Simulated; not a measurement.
`O[Si](O)(F)[SiH2]Cl`. The species carries charge 0 and has multiplicity 1.

```tsv
atom	x (Å)	y (Å)	z (Å)
O1	0.913	0.671	1.707
Si2	-0.260	0.325	0.641
O3	-0.812	1.728	0.019
F4	-1.483	-0.416	1.355
Si5	0.600	-1.124	-0.974
Cl6	-0.852	-1.251	-2.444
H7	0.819	1.441	2.273
H8	-1.610	1.709	-0.513
H9	1.833	-0.590	-1.601
H10	0.854	-2.493	-0.462
```

What are the harmonic wavenumbers in cm⁻¹ at PBE0-D4/def2-TZVP (finite differences of forces, unscaled)? (Best estimate.)

Computed: 34, 71, 139, 161, 197, 242, 304, 324, 337, 479, 492, 546, 681, 764, 805, 815, 869, 933, 946, 996, 2234, 2246, 3905, 3918.

Is this a minimum?

Yes, all 24 modes are real.

Give the ideal-gas thermochemistry at 298.15 K and 1 bar (rigid rotor, harmonic oscillator; point group C1, symmetry number 1).

Zero-point energy 134.2 kJ/mol; H(298) − E = 161.0 kJ/mol; entropy 402.6 J/(mol·K), of which translation 171.1, rotation 121.4, vibration 110.2; G(298) − E = 40.9 kJ/mol. Modes under 100 cm⁻¹ are hindered rotations or soft bends, so the harmonic entropy is rough.

And at 400, 500, 600, 800 and 1000 K?


```tsv
T (K)	H − E (kJ/mol)	S (J/mol/K)	G − E (kJ/mol)
400	175.9	445.6	-2.3
500	192.2	481.9	-48.8
600	209.6	513.5	-98.6
800	246.6	566.7	-206.8
1000	285.7	610.3	-324.6
```

Rotational constants (cm⁻¹)?

0.1016, 0.03527, 0.03281.

Wall-clock times of runs on this molecule (10 atoms): PBE0-D4/def2-TZVP relaxation, 69 s; PBE0-D4/def2-TZVP vibrational analysis, 2.7 min. They ran on 4 threads of Arm Neoverse V2. The hosts were shared with other jobs. The program was a development build.
